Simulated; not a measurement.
Exchange energies: the exact (Fock) value of the Kohn-Sham orbitals and density-functional approximations, as 100 (|E| - |E exact|)/|E exact|, negative where the magnitude is too small. Species: Mn15+ [Ne]; Te42+ [Ne]; Hg [Hg]; K18+ 1s1. Method: non-relativistic Kohn-Sham, PBE, spin-polarised, spherical densities, point nucleus; computed with a radial shooting solver on a logarithmic mesh with Libxc functionals. Every spin shell is full or empty, so the densities are truly spherical. Functionals are evaluated on that one density, not self-consistently.

| functional | Mn15+ | Te42+ | Hg | K18+ |
|---|---|---|---|---|
| exact (hartree) | -38.4689 | -85.6924 | -345.057 | -5.93118 |
| LDA | -8.30 | -8.13 | -3.77 | -14.22 |
| B88 | -0.30 | -0.38 | +0.09 | -0.86 |
| PBEsol | -3.81 | -3.79 | -1.77 | -6.32 |
| RPBE | -0.33 | -0.45 | -0.20 | -0.39 |
| PW91 | -0.53 | -0.62 | +0.07 | -1.78 |
| AM05 | -7.16 | -7.02 | -3.58 | -11.01 |
| SOGGA | -3.87 | -3.86 | -1.78 | -6.54 |
| B86b | -0.32 | -0.43 | +0.03 | -1.13 |
| APBE | +0.15 | +0.02 | +0.27 | -0.54 |
| revTPSS | -0.75 | -0.93 | -0.88 | +0.01 |
| Tao-Mo | -0.52 | -0.72 | -0.81 | +0.02 |
| MVS | -0.28 | -0.31 | +0.09 | +0.01 |

Timing: 4 timed runs behind this took 0.08 to 0.43 s of wall time each, on one thread (processor not recorded).
